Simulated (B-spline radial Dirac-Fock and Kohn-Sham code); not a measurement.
Auger decay of the N7 hole in Sg

System: atomic seaborgium in the configuration [Rn] 5f14 6d4 7s2 (predicted ground configuration).

Calculated with a radial atomic solver, using one-electron (LDA, Dirac) transition rates at Dirac-Fock energies. Kinetic energies are configuration averages from the vacuum level; the two-hole energies are estimated from single-hole states.

| transition | kinetic energy (eV) | width (meV) | share (%) |
| --- | --- | --- | --- |
| N7-O3O3 | 12.99 | 13.5 | 1.1 |
| N7-O1O6 | 106.2 | 21.0 | 1.6 |
| N7-O1O7 | 110.1 | 100 | 7.8 |
| N7-O3O4 | 157.5 | 63.3 | 4.9 |
| N7-O3O5 | 180.5 | 112 | 8.7 |
| N7-O2O7 | 207.9 | 82.7 | 6.4 |
| N7-O4O5 | 322.7 | 12.2 | 1.0 |
| N7-O3O6 | 346.7 | 19.1 | 1.5 |
| N7-O3O7 | 350.9 | 144 | 11.2 |
| N7-O4O7 | 494.4 | 127 | 9.9 |
| N7-O5O7 | 517.0 | 164 | 12.7 |
| N7-O7P1 | 620.6 | 16.3 | 1.3 |
| N7-O7P2 | 655.0 | 14.7 | 1.1 |
| N7-O7P3 | 682.4 | 20.7 | 1.6 |
| N7-O6O7 | 683.1 | 150 | 11.6 |
| N7-O7O7 | 687.2 | 155 | 12.1 |

The listed channels hold 94 % of the non-radiative rate. Summed by principal shells, of 1.29 eV in all: NOO 92.8 %, NOP 7.0 %, NOQ 0.2 %.
